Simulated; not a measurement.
H5InO (SMILES O.[InH3]) moved off its minimum; all values from the program, cores frozen in correlated methods. Elements past Kr take the def2 small-core potentials, without spin–orbit coupling.
(charge 0, multiplicity 1)
```xyz
7

In    -0.4024     0.2132    -0.0114
H     -0.8179     0.3933     1.5154
H      0.3942     1.4341    -1.1029
H     -0.9235    -1.1776    -0.8335
O      1.8832    -0.8348     0.4619
H      2.5369    -0.3159    -0.0447
H      1.8011    -1.8511    -0.0108
```

Forces at wB97M-V/def2-TZVPP (eV/Å):

| atom | Fx | Fy | Fz |
|---|---|---|---|
| In1 | 1.305 | 0.399 | -2.128 |
| H2 | -0.490 | 0.427 | 1.809 |
| H3 | -0.444 | -0.537 | 0.665 |
| H4 | -0.140 | -0.377 | -0.267 |
| O5 | -0.431 | -3.883 | -2.087 |
| H6 | -0.419 | -0.684 | 0.121 |
| H7 | 0.619 | 4.654 | 1.887 |

Problem. Give the forces (eV/Å), the total energy and the dipole at CCSD(T)/def2-TZVPPD.

Solution. 
```tsv
atom	Fx	Fy	Fz
In1	1.355	0.480	-2.244
H2	-0.646	0.492	2.352
H3	-0.279	-0.270	0.438
H4	-0.290	-0.749	-0.479
O5	-0.458	-3.814	-1.924
H6	-0.348	-0.714	0.049
H7	0.665	4.575	1.808
```
Energy -267.3565 hartree, dipole 2.62 D.
